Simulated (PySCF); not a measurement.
A series of tetrahedral complexes of V(III)

All values are computed with PySCF: state-averaged CASSCF of the d shell with SC-NEVPT2, spin-free X2C, triple-zeta basis on the metal and double-zeta on the ligands, mean-field spin-orbit coupling; model geometries with bond lengths from ionic radii.

```json
{"complex": "[VCl4]-", "point group": "Td", "M–L / Å": "2.23", "L–M–L / °": "109", "solvent": "none"}
{"complex": "[V(SH)4]-", "point group": "S4", "M–L / Å": "2.26", "L–M–L / °": "109", "solvent": "water"}
{"complex": "[V(NH3)4]3+", "point group": "Td", "M–L / Å": "1.95", "L–M–L / °": "109", "solvent": "none"}
{"complex": "[V(CN)4]-", "point group": "Td", "M–L / Å": "1.92", "L–M–L / °": "109", "solvent": "water"}
```

Problem. Rank by 10Dq at CASSCF level, lowest first.
A. [V(SH)4]-
B. [VCl4]-
C. [V(NH3)4]3+
D. [V(CN)4]-

Solution. B (5611 cm⁻¹), A (6906 cm⁻¹), C (10003 cm⁻¹), D (10986 cm⁻¹).

Problem. Rank by the nephelauxetic ratio at CASSCF level, lowest first.
A. [V(NH3)4]3+
B. [VCl4]-
C. [V(SH)4]-
D. [V(CN)4]-

Solution. D (0.660), C (0.750), A (0.787), B (0.816).

Problem. Rank by the spin-orbit constant ζ, lowest first.
A. [VCl4]-
B. [V(NH3)4]3+
C. [V(SH)4]-
D. [V(CN)4]-

Solution. D (146 cm⁻¹), C (156 cm⁻¹), A (163 cm⁻¹), B (166 cm⁻¹).

Problem. What are the ground states and moments?

Solution. 
```csv
complex,shell,ground state (NEVPT2),total orbital splitting (CASSCF fit) / cm⁻¹,μeff(300 K) / μB
[VCl4]-,d2,3A2,5611,2.80
[V(SH)4]-,d2,3B (from 3A2),10598,2.81
[V(NH3)4]3+,d2,3A2,10003,2.81
[V(CN)4]-,d2,3A2,10986,2.82
```

In [V(SH)4]- the symmetry is lower than cubic, so the total splitting isn't 10Dq alone: it holds the effect of the lower symmetry too.

In [V(CN)4]- the metal orbitals mix much with the ligands', for which an active space of the metal shell alone is small.

The tetrahedral shape is imposed. Real complexes may take another, with another ground state.

Timing: 4 timed runs behind this (inputs of 5 to 17 atoms) took 6.3 to 16 s of wall time each, on one thread of various AMD EPYC and Arm Neoverse processors. The hosts were shared with other jobs.
